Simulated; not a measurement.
Consider the substitution at a C–B bond: `CB(C)CN` + `CSCO` → `COCSC` + `CBCN`.

Calculated with an electronic-structure code (gas phase, PBE0-D4/def2-TZVP geometries, no zero-point term in ΔE). CBS: MP2 limit from def2 TZ/QZ plus the TZ coupled-cluster correction, frozen cores. DFT in def2-TZVPP. HSE06 is defined as in plane-wave codes. One conformer a species, not always the lowest.

CCSD(T)/CBS gives +22.4 kcal/mol.

Question: Another level gave +22.2 kcal/mol. Which?
A. BLYP/def2-TZVPP
B. B2PLYP/def2-TZVPP
C. HSE06/def2-TZVPP
D. HF/def2-TZVPP

Answer: C. HSE06 22.2, BLYP 19.9, B2PLYP 21.1, HF/def2-TZVPP 18.9 kcal/mol.

Largest T1 diagnostic among the species: 0.011.

At CCSD(T), def2-SVP lies −2.9 kcal/mol from the extrapolated value and def2-TZVPP −0.7 kcal/mol. In def2-TZVPP, CCSD(T) changes the Hartree–Fock value by +2.8 kcal/mol (the triples alone add +0.1 kcal/mol) and MP2 changes it by +3.8 kcal/mol.

CCSD(T)/CBS has its own doubt, a few kJ/mol and more with outer-core shells, so smaller differences from it don't rank the levels.

Wall-clock times of runs on species here (10 to 15 atoms): PBE0-D4/def2-TZVPP single point (4 runs), 3 to 3.5 s each; CCSD(T)/def2-TZVPP single point (4 runs), 92 s to 13 min each. They ran on 2 to 4 threads of various AMD EPYC and Arm Neoverse processors. The hosts were shared, so the times are rough. The program was a development build.
